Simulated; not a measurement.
Two structures of C₂H₈Cl₃Si₂, doublet, reached by relaxing down either side of one saddle point (PBE0-D4/def2-TZVP). Energies are electronic, without zero-point energy. Program: an electronic-structure code. Basis: def2-TZVPP and def2-QZVPP. Cores are frozen in the correlated methods; orbitals are unrestricted. Extrapolation: Hartree–Fock as exp(−7.88 √X), correlation as X^−2.97. First:

| atom | x (Å) | y (Å) | z (Å) |
| --- | --- | --- | --- |
| H1 | 0.8716 | -0.6041 | 0.7173 |
| Si2 | -0.2600 | -1.1202 | -0.1323 |
| C3 | 0.2409 | -0.9940 | -1.9275 |
| C4 | -1.8048 | -0.1427 | 0.2471 |
| Si5 | 1.8337 | 1.5217 | 1.5979 |
| Cl6 | 0.2967 | 1.5724 | 2.9497 |
| Cl7 | 1.2158 | 2.4341 | -0.1344 |
| Cl8 | 3.4015 | 2.6029 | 2.3603 |
| H9 | -0.4463 | -2.5482 | 0.2518 |
| H10 | -0.5470 | -1.3838 | -2.5770 |
| H11 | 0.4257 | 0.0466 | -2.2038 |
| H12 | 1.1516 | -1.5646 | -2.1225 |
| H13 | -1.6633 | 0.9146 | 0.0123 |
| H14 | -2.6472 | -0.5133 | -0.3428 |
| H15 | -2.0690 | -0.2216 | 1.3037 |

Second:

H1  (2.411, 0.111, 1.208)
Si2  (-0.381, -1.040, -0.138)
C3  (0.183, -1.041, -1.926)
C4  (-1.994, -0.123, 0.110)
Si5  (1.789, 1.392, 1.561)
Cl6  (0.296, 1.135, 2.915)
Cl7  (1.070, 2.327, -0.101)
Cl8  (3.200, 2.602, 2.395)
H9  (-0.477, -2.436, 0.385)
H10  (-0.564, -1.524, -2.565)
H11  (0.328, -0.020, -2.285)
H12  (1.125, -1.580, -2.040)
H13  (-1.896, 0.922, -0.189)
H14  (-2.792, -0.576, -0.488)
H15  (-2.299, -0.149, 1.158)
(Å)

Task: Which bonds change from the first to the second?

Result: SiCl₃ ([Cl][Si]([Cl])[Cl]) + C₂H₈Si (C[SiH2]C) → SiHCl₃ ([Cl][SiH]([Cl])[Cl]) + C₂H₇Si ([CH3][SiH][CH3]); bonds formed: H1–Si5; bonds broken: H1–Si2.

Task: Give the saddle point's structure and its height above each. (An estimate is asked for; the value comes from the calculation.)

Result: The calculation gives: 0.426 eV above the first and 0.394 eV above the second (CCSD(T) at an estimated basis limit (MP2 extrapolated from triple and quadruple zeta, plus CCSD(T) − MP2 in triple zeta)).
```json
{"atom": "H1", "x (Å)": "0.9560", "y (Å)": "0.0440", "z (Å)": "0.8830"}
{"atom": "Si2", "x (Å)": "-0.2492", "y (Å)": "-1.1185", "z (Å)": "-0.0699"}
{"atom": "C3", "x (Å)": "0.1928", "y (Å)": "-0.8066", "z (Å)": "-1.8600"}
{"atom": "C4", "x (Å)": "-1.9257", "y (Å)": "-0.4331", "z (Å)": "0.3964"}
{"atom": "Si5", "x (Å)": "1.6138", "y (Å)": "1.4889", "z (Å)": "1.3053"}
{"atom": "Cl6", "x (Å)": "0.0913", "y (Å)": "2.6383", "z (Å)": "2.0585"}
{"atom": "Cl7", "x (Å)": "2.2679", "y (Å)": "2.3646", "z (Å)": "-0.4299"}
{"atom": "Cl8", "x (Å)": "3.1557", "y (Å)": "1.4757", "z (Å)": "2.6546"}
{"atom": "H9", "x (Å)": "-0.1284", "y (Å)": "-2.5633", "z (Å)": "0.2835"}
{"atom": "H10", "x (Å)": "-0.5342", "y (Å)": "-1.2794", "z (Å)": "-2.5276"}
{"atom": "H11", "x (Å)": "0.2030", "y (Å)": "0.2650", "z (Å)": "-2.0734"}
{"atom": "H12", "x (Å)": "1.1807", "y (Å)": "-1.2074", "z (Å)": "-2.0961"}
{"atom": "H13", "x (Å)": "-1.9615", "y (Å)": "0.6464", "z (Å)": "0.2300"}
{"atom": "H14", "x (Å)": "-2.7156", "y (Å)": "-0.8956", "z (Å)": "-0.2039"}
{"atom": "H15", "x (Å)": "-2.1467", "y (Å)": "-0.6192", "z (Å)": "1.4494"}
```

The T1 diagnostic stays at or below 0.012. ⟨S²⟩ of the unrestricted Hartree–Fock references: 0.75 to 0.77 (a pure state has 0.75).

Radical steps of this kind take place in plasma deposition and etching.

Labels in which every atom is bracketed show which atoms are joined, not bond orders.

For scale, one of the runs: CCSD(T)/def2-TZVPP, 384 basis functions, launched by `dft run in.yaml --threads 4 --pin off --events-out ev --progress --plain --max-ram 66560MiB --backend cuda --devices 0, --max-vram 37GiB`. Hardware: 4 CPU threads of an AMD EPYC 7R13 and a share of one NVIDIA H100, shared host. Wall time 77 s; peak host memory 1.6 GiB.
